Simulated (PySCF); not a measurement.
The PySCF input:
```python
from pyscf import gto, scf, dft

mol = gto.Mole()
mol.atom = '''
    F    -0.00000000   -0.00000000   -1.09952052
    Cl    0.00000000    0.00000000    0.58209910
'''
mol.basis = '6-31g**'
mol.verbose = 4
mol.build()

mf = dft.RKS(mol)
mf.xc = 'tpss'
mf.kernel()
```

Give the number of basis functions at the level PySCF with TPSS/6-31G**.

32

Estimate the HOMO-LUMO gap that TPSS/6-31G** returns for this input.

3.39 eV

Predict the total energy from TPSS/6-31G**.

-559.954193 Ha

What dipole moment does TPSS/6-31G** give?

0.91 D

What Mulliken (on the basis functions themselves) charges in atom order does TPSS/6-31G** give?

F1 -0.28, Cl2 0.28
